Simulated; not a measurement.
The numbers below are computed, except where a source is named.
Species: the rutherfordium ion Rf2+. Configuration: [Rn] 5f14 7s2 (the NIST ground configuration). Code: a radial shooting solver on a logarithmic mesh with Libxc functionals. Model: scalar-relativistic Kohn-Sham, r2SCAN, spin-polarised, spherical densities, finite nucleus; meta-GGA in the generalised Kohn-Sham scheme; Fermi nuclear charge, rms radius 5.95 fm (estimated from 0.836 A^(1/3) + 0.57 fm).

Normalised radial functions P(r) = r R(r), r in bohr:

r               6s       5f       7s
0.0008994   0.1001   0.0000   0.0368
0.001055    0.1088   0.0000   0.0400
0.001229    0.1173   0.0000   0.0431
0.001442    0.1263   0.0000   0.0464
0.001679    0.1347   0.0000   0.0495
0.00197     0.1430   0.0000   0.0526
0.002293    0.1502   0.0000   0.0553
0.002691    0.1565   0.0000   0.0576
0.003133    0.1606   0.0000   0.0591
0.003677    0.1624   0.0000   0.0597
0.00428     0.1608   0.0000   0.0591
0.005023    0.1547   0.0000   0.0569
0.005847    0.1438   0.0000   0.0529
0.006862    0.1259   0.0001   0.0463
0.007988    0.1019   0.0001   0.0375
0.009374    0.0688   0.0003   0.0253
0.01091     0.0297   0.0004   0.0109
0.01281    -0.0187   0.0008  -0.0069
0.01491    -0.0696   0.0013  -0.0256
0.0175     -0.1249   0.0023  -0.0460
0.02037    -0.1738   0.0038  -0.0640
0.0239     -0.2143   0.0066  -0.0788
0.02783    -0.2339   0.0108  -0.0860
0.03265    -0.2258   0.0179  -0.0830
0.03801    -0.1840   0.0285  -0.0676
0.04461    -0.1017   0.0457  -0.0372
0.05193     0.0076   0.0700   0.0030
0.06095     0.1385   0.1069   0.0512
0.07095     0.2514   0.1554   0.0926
0.08326     0.3219   0.2225   0.1183
0.09693     0.3105   0.3014   0.1138
0.1137      0.1978   0.3960   0.0720
0.1324      0.0078   0.4876   0.0017
0.1554     -0.2260   0.5691  -0.0842
0.1809     -0.4005   0.6113  -0.1477
0.2123     -0.4447   0.5935  -0.1622
0.2471     -0.3073   0.4968  -0.1093
0.29       -0.0003   0.3015   0.0057
0.3376      0.3425   0.0362   0.1314
0.3962      0.5998  -0.2958   0.2207
0.4613      0.6191  -0.6147   0.2171
0.5413      0.3602  -0.8972   0.1072
0.6302     -0.0806  -1.0706  -0.0647
0.7395     -0.5893  -1.1320  -0.2451
0.8609     -0.9601  -1.0847  -0.3458
1.01       -1.1339  -0.9541  -0.3304
1.176      -1.0877  -0.7880  -0.1971
1.38       -0.8831  -0.6022   0.0320
1.607      -0.6288  -0.4378   0.2784
1.886      -0.3794  -0.2923   0.5071
2.195      -0.2027  -0.1855   0.6526
2.576      -0.0889  -0.1060   0.7049
2.999      -0.0347  -0.0574   0.6576
3.519      -0.0108  -0.0274   0.5308
4.097      -0.0029  -0.0121   0.3772
4.808      -0.0006  -0.0044   0.2247
5.597      -0.0001  -0.0014   0.1162
6.568      0.0000  -0.0004   0.0478
7.646      0.0000  -0.0001   0.0167
8.973      0.0000  0.0000   0.0043

6s: eigenvalue -97.723 eV, 5 radial nodes at r = 0.0121, 0.0514, 0.133, 0.290, 0.614 bohr, <r> = 1.14 bohr, 90 % of the charge inside 1.62 bohr. 5f: eigenvalue -36.854 eV, 1 radial node at r = 0.344 bohr, <r> = 0.933 bohr, 90 % of the charge inside 1.46 bohr. 7s: eigenvalue -20.364 eV, 6 radial nodes at r = 0.0121, 0.0514, 0.133, 0.288, 0.597, 1.35 bohr, <r> = 2.85 bohr, 90 % of the charge inside 4.05 bohr.

Cost: the run behind this took 0.31 s on one thread (processor not recorded).
